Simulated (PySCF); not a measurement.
C₅H₇N₃.
Z-matrix (Å and degrees, PBE0-D3(BJ)/def2-SVP geometry), rows numbered from 1:
```
C 
N   1  1.3290
N   2  1.3095  1  103.32
N   3  1.3151  2  116.83  1    -0.13
C   4  1.3328  3  103.78  2     0.20
C   5  1.4731  1  129.65  2  -179.45
C   6  1.5087  5  119.74  1   138.96
C   7  1.4920  6   60.24  5   109.03
H   1  1.0877  2  121.48  3  -179.97
H   3  1.0128  2  121.66  1  -179.84
H   6  1.0930  5  113.76  1    -5.92
H   7  1.0932  6  117.70  8   109.08
H   7  1.0931  6  116.37  8  -108.34
H   8  1.0930  6  117.93  7  -109.15
H   8  1.0930  6  115.98  7   108.31
```

Level: PBE0/pcSseg-1 in PySCF, non-relativistic, on one gas-phase PBE0-D3(BJ)/def2-SVP geometry that isn't relaxed in the solvent. The solvent is an IEF-PCM continuum (Bondi radii, 1.10 Å for H, scaled by 1.2). The model holds no explicit solvent molecules, cavitation or dispersion.

```json
{"run": "gas", "E − E(gas) (kcal/mol)": "0.00", "HOMO (eV)": "-7.14", "HOMO–LUMO gap (eV)": "7.06", "dipole (D)": "0.64"}
{"run": "P", "E − E(gas) (kcal/mol)": "-6.03", "HOMO (eV)": "-7.15", "HOMO–LUMO gap (eV)": "6.98", "dipole (D)": "0.80"}
{"run": "Q", "E − E(gas) (kcal/mol)": "-3.31", "HOMO (eV)": "-7.13", "HOMO–LUMO gap (eV)": "7.01", "dipole (D)": "0.72"}
```

Question: The runs were made in benzene and tetrahydrofuran. Which run belongs to which solvent?

Answer: P = tetrahydrofuran, Q = benzene. The dielectric constants are 2.271 (benzene), 7.426 (tetrahydrofuran), and the energy falls further as ε rises. In this model the ground state sees the solvent through ε alone.

Question: How constant is the ratio of the lowering to (ε − 1)/(2ε + 1)?

Answer: 
```tsv
solvent	(ε − 1)/(2ε + 1)	E − E(gas) (kcal/mol)	ratio (kcal/mol)	polarisation term (kcal/mol)
benzene	0.229	-3.31	-14.4	-3.47
tetrahydrofuran	0.405	-6.03	-14.9	-6.57
```

The ratio changes by +3.0 % in size from benzene to tetrahydrofuran. The polarisation term is half the interaction of the solute with the induced surface charges.

Run times: 3 timed runs behind this (PBE0/pcSseg-1 NMR shielding; inputs of 15 atoms) took 19 to 21 s of wall time each, on one thread of Arm Neoverse V2. The hosts were shared, so the times are rough.
